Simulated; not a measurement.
Reactions of `CCCCOC(C)(C)C`.

Program: an electronic-structure code. Geometries: PBE0-D4/def2-TZVP. ΔE: electronic, gas phase. CCSD(T)/CBS is the MP2 limit (def2-TZVPP, def2-QZVPP) plus CCSD(T) − MP2 in def2-TZVPP, frozen cores. This one scheme is used for every species. DFT in def2-TZVPP. B3LYP here is the variant with VWN-RPA as its local correlation; programs differ in this. def2 core potentials past Kr. For Te outer-core shells are correlated without core-valence functions, which leaves a few kJ/mol of doubt a bond. Each species was taken in one conformer, which may not be the lowest.

```json
{"reaction": "`CCCCOC(C)(C)C` + H₂S → `CCCS` + `COC(C)(C)C`", "CCSD(T)/CBS(def2) (kcal/mol)": "5.5"}
{"reaction": "`CCCCOC(C)(C)C` + benzene → `CCCCc1ccccc1` + tert-butanol", "CCSD(T)/CBS(def2) (kcal/mol)": "?"}
{"reaction": "`CCCCOC(C)(C)C` + `CC1CCCC1` → `CCCCCC1CCCC1` + tert-butanol", "CCSD(T)/CBS(def2) (kcal/mol)": "-8.1"}
{"reaction": "`CCCCOC(C)(C)C` + H₂Te → `CCC[TeH]` + `COC(C)(C)C`", "CCSD(T)/CBS(def2) (kcal/mol)": "1.3"}
{"reaction": "`CCCCOC(C)(C)C` + NH₃ → tert-butylamine + `CCCCO`", "CCSD(T)/CBS(def2) (kcal/mol)": "1.6"}
```

Fill in the missing values. (Estimate.)

Computed: `CCCCOC(C)(C)C` + benzene → `CCCCc1ccccc1` + tert-butanol: -11.2 kcal/mol.

Largest T1 diagnostic: 0.010, for H₂Te.

Wall-clock times of runs on species here: CCSD(T)/def2-TZVPP single point (14 runs), 0.3 s to 17 min each. They ran on 2 to 6 threads of various AMD EPYC, Arm Neoverse and Intel Xeon processors (where recorded), plus one NVIDIA H100 GPU for 5 of the runs. Some shared hosts and GPUs; development build.
